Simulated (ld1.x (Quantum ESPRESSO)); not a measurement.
Pseudopotential generation for platinum (Pt): RRKJ, Wu–Cohen, scalar-relativistic.

platinum (Pt), norm-conserving RRKJ (Kleinman–Bylander form), made with ld1.x (Quantum ESPRESSO) 7.5 (Wu–Cohen, scalar-relativistic). Core [Kr] 4d10 4f14 5s2, reference 5p6 5d9 6s1 6p0. Waves: 6s (bound): rc 2.55 bohr; 5d (bound): rc 1.65 bohr; 5f channel at 0.2 Ry: rc 2.60 bohr; 5p (bound): rc 1.40 bohr. Local part: the p channel. Core correction: none. rho0 = 0.01.

Task: Is a potential produced?

Result: No. ld1.x (Quantum ESPRESSO) 7.5 stopped with "compute_chi: n is too large": near the origin the numerical χ = (ε − T − V_loc)φ did not join its small-r series within 0.05 bohr.

Timing: the run behind this lasted 0.82 s of wall time on one thread (processor not recorded).
